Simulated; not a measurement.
A set of 12 reactions (isomerisation), with CCSD(T)/CBS values in kJ/mol:

```json
{"reaction": "`B/N=C\\OCC` → `B/C=C(\\O)CN`", "ΔE": "83.5"}
{"reaction": "`CB(Cl)CF` → `BC(C)(F)Cl`", "ΔE": "175.6"}
{"reaction": "`O[SiH2]N[SiH2][SiH3]` → `N[Si](O)([SiH3])[SiH3]`", "ΔE": "67.9"}
{"reaction": "`B[SiH2]C=O` → `[SiH3]C1BO1`", "ΔE": "-132.5"}
{"reaction": "`C=COC(=C)N` → `C=C(C)C(N)=O`", "ΔE": "-147.9"}
{"reaction": "`CC1[SiH2]B1O` → `COB1C[SiH2]1`", "ΔE": "42.0"}
{"reaction": "`C[NH][GaH][CH2]F` → `[CH3][GaH][NH]CF`", "ΔE": "-73.3"}
{"reaction": "`BOCCC` → `CB(C)CO`", "ΔE": "61.6"}
{"reaction": "`C[Si](N)(O)Br` → `OCN[SiH2]Br`", "ΔE": "269.1"}
{"reaction": "`[SiH3][SiH]1CCS1` → `[SiH3][SiH2]CC=S`", "ΔE": "99.2"}
{"reaction": "`[SiH3]CCSS` → `CS[SiH](C)S`", "ΔE": "-202.7"}
{"reaction": "`CC(C)CCS` → `CCCCSC`", "ΔE": "9.5"}
```

Gas-phase electronic energies from the program, PBE0-D4/def2-TZVP geometries. CCSD(T)/CBS adds triple-zeta CCSD(T) − MP2 to the extrapolated MP2 energy (def2 sets, frozen cores). Double bonds are as drawn, so ΔE can hold a change between cis and trans. Functionals use def2-TZVPP. B3LYP here is the variant with VWN-RPA as its local correlation; programs differ in this. For Br, Ga outer-core shells are correlated without core-valence functions, which leaves a few kJ/mol of doubt a bond. Scalar relativity is left out up to krypton. Each species was taken in one conformer, which may not be the lowest. Close contacts that the SMILES don't draw, and that count in the energies: Cl···B 2.08 Å in `BC(C)(F)Cl`.

Question: Give the mean, mean absolute and largest difference (level minus CCSD(T)/CBS, kJ/mol) for: r2SCAN-D4, B3LYP-D4, ωB97M-V, B2PLYP, PBE, r2SCAN, PBE0, HF/def2-TZVPP, CCSD(T)/def2-TZVPP, MP2/def2-QZVPP, SCS-MP2/def2-QZVPP, HF/CBS(def2), MP2/CBS(def2), CCSD/CBS(def2). (Best estimate.)

Answer: Computed: 
```
             level  mean  mean absolute  largest
         r2SCAN-D4  -2.5            4.7     11.8
          B3LYP-D4  -0.2            6.4     14.8
           ωB97M-V  -0.5            2.8     -6.0
            B2PLYP  -0.1            3.9     14.1
               PBE  -3.6            9.5    -24.7
            r2SCAN  -2.5            4.8     12.6
              PBE0  -2.1            5.8    -15.6
     HF/def2-TZVPP   4.4           12.2     31.7
CCSD(T)/def2-TZVPP   0.1            2.8     -6.3
    MP2/def2-QZVPP  -0.5            5.8    -16.0
SCS-MP2/def2-QZVPP   1.1            3.3     10.0
      HF/CBS(def2)   4.6           12.2     31.0
     MP2/CBS(def2)  -0.5            6.4    -17.1
    CCSD/CBS(def2)   1.3            1.7      8.0
```

The largest T1 diagnostic in the set is 0.016, for `B[SiH2]C=O` (customary mark 0.02).

CCSD(T)/CBS is a level of theory with its own doubt, and the functionals carry their triple-zeta basis error, so these figures describe this set and don't rank the functionals.

Wall times of runs on species here (9 to 18 atoms): PBE0-D4/def2-TZVPP single point (24 runs), 1.9 to 7.5 s each on 2 to 4 threads, plus one NVIDIA H100 GPU for 4 of the runs; r2SCAN-D4/def2-TZVPP single point (24 runs), 2.5 to 9.5 s each on 2 to 4 threads, plus one NVIDIA H100 GPU for 4 of the runs; B97M-V/def2-TZVPP single point (10 runs), 3.1 to 13 s each on 2 to 4 threads, plus one NVIDIA H100 GPU for 2 of the runs; MP2/def2-QZVPP single point (24 runs), 3.8 to 52 s each on 2 to 4 threads, plus one NVIDIA H100 GPU for 6 of the runs; PBE0-D4/def2-TZVP relaxation (24 runs), 15 s to 2.2 min each on 2 to 4 threads, plus one NVIDIA H100 GPU for 6 of the runs; PBE0-D4/def2-TZVP vibrational analysis (8 runs), 1.8 to 5.5 min each on 2 to 4 threads. They ran on various AMD EPYC, Arm Neoverse and Intel Xeon processors (where recorded). Some hosts and some GPUs were shared, and the program was a development build.
